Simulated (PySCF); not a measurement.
A series of related molecules.

All values: PBE0/pcSseg-1 (PySCF) at GFN2-xTB geometries, gas phase, one conformer each.

Question: Rank by the lowest Hirshfeld charge on any atom, highest value first.
A. `C/N=C/C1[C@H]2C[C@H](C2)[SiH2]C=1`
B. `C1[C@H]2C[C@@H]1C(C1CC1)=C[SiH2]2`
C. `C1=C[C@H]2C[C@H](C2)[SiH2]1`
D. `O=CNC1=C[SiH2][C@H]2C[C@@H]1C2`
E. `CCOC1=C[SiH2][C@H]2C[C@@H]1C2`

Answer: A (-0.138 e), C (-0.153 e), B (-0.170 e), E (-0.208 e), D (-0.254 e).

Question: Rank by HOMO–LUMO gap, highest first.
A. `C/N=C/C1=C[SiH2][C@H]2C[C@@H]1C2`
B. `O=CNC1=C[SiH2][C@H]2C[C@@H]1C2`
C. `C1=C(C2CC2)[C@H]2C[C@H](C2)[SiH2]1`
D. `CCOC1=C[SiH2][C@H]2C[C@@H]1C2`

Answer: D (7.00 eV), C (6.40 eV), B (5.96 eV), A (5.33 eV).

All values together:

```tsv
SMILES	change	formula	μ (D)	HOMO (eV)	LUMO (eV)	lowest IAO charge (e)	highest IAO charge (e)	lowest Hirshfeld charge (e)	highest Hirshfeld charge (e)
C1=C[C@H]2C[C@H](C2)[SiH2]1	parent	C6H10Si	0.81	-7.28	-0.23	-0.453 (C)	+0.742 (Si)	-0.153 (C)	+0.330 (Si)
C/N=C/C1=C[SiH2][C@H]2C[C@@H]1C2	H on C replaced by CH=NMe	C8H13NSi	1.78	-6.83	-1.50	-0.424 (C)	+0.745 (Si)	-0.138 (C)	+0.332 (Si)
CCC1=C[SiH2][C@H]2C[C@@H]1C2	H on C replaced by C2H5	C8H14Si	1.15	-6.97	-0.05	-0.478 (C)	+0.744 (Si)	-0.165 (C)	+0.325 (Si)
CCOC1=C[SiH2][C@H]2C[C@@H]1C2	H on C replaced by OC2H5	C8H14OSi	1.18	-6.52	0.47	-0.576 (C)	+0.759 (Si)	-0.208 (C)	+0.322 (Si)
C1=C(C2CC2)[C@H]2C[C@H](C2)[SiH2]1	H on C replaced by cPr	C9H14Si	1.30	-6.61	-0.21	-0.492 (C)	+0.748 (Si)	-0.170 (C)	+0.324 (Si)
O=CNC1=C[SiH2][C@H]2C[C@@H]1C2	H on C replaced by NHCHO	C7H11NOSi	2.42	-6.67	-0.71	-0.521 (C)	+0.756 (Si)	-0.254 (O)	+0.328 (Si)
FC(F)C1=C[SiH2][C@H]2C[C@@H]1C2	H on C replaced by CHF2	C7H10F2Si	2.43	-7.67	-0.73	-0.437 (C)	+0.750 (Si)	-0.146 (C)	+0.339 (Si)
```

Conformers: `[CH3:1]/[N:2]=[CH:3]/[C:4]1=[CH:5][SiH2:6][C@H:7]2[CH2:8][C@@H:9]1[CH2:10]2` with N2–C3–C4–C5 -1°; `[CH3:1][CH2:2][C:3]1=[CH:4][SiH2:5][C@H:6]2[CH2:7][C@@H:8]1[CH2:9]2` with C1–C2–C3–C4 105°; `[CH3:1][CH2:2][O:3][C:4]1=[CH:5][SiH2:6][C@H:7]2[CH2:8][C@@H:9]1[CH2:10]2` with C1–C2–O3–C4 180°, C2–O3–C4–C5 0°; `[CH:1]1=[C:2]([CH:3]2[CH2:4][CH2:5]2)[C@H:6]2[CH2:7][C@H:8]([CH2:9]2)[SiH2:10]1` with C1–C2–C3–C4 -35°; `[O:1]=[CH:2][NH:3][C:4]1=[CH:5][SiH2:6][C@H:7]2[CH2:8][C@@H:9]1[CH2:10]2` with O1–C2–N3–C4 0°, C2–N3–C4–C5 180°; `[F:1][CH:2]([F:3])[C:4]1=[CH:5][SiH2:6][C@H:7]2[CH2:8][C@@H:9]1[CH2:10]2` with F1–C2–C4–C5 -121°.

Give the shifts from the parent, `C1=C[C@H]2C[C@H](C2)[SiH2]1`.

```csv
SMILES,change in μ (D),change in HOMO (eV),change in LUMO (eV)
C/N=C/C1=C[SiH2][C@H]2C[C@@H]1C2,+0.97,+0.45,-1.27
CCC1=C[SiH2][C@H]2C[C@@H]1C2,+0.34,+0.31,+0.18
CCOC1=C[SiH2][C@H]2C[C@@H]1C2,+0.37,+0.76,+0.70
C1=C(C2CC2)[C@H]2C[C@H](C2)[SiH2]1,+0.49,+0.67,+0.02
O=CNC1=C[SiH2][C@H]2C[C@@H]1C2,+1.61,+0.61,-0.48
FC(F)C1=C[SiH2][C@H]2C[C@@H]1C2,+1.62,-0.39,-0.50
```

Run times: 7 timed runs behind this (PBE0/pcSseg-1 NMR shielding; inputs of 17 to 24 atoms) took 73 s to 3.6 min of wall time each (median 2.7 min), on one thread of Intel Xeon at 2.5 GHz. The hosts were shared with other jobs.
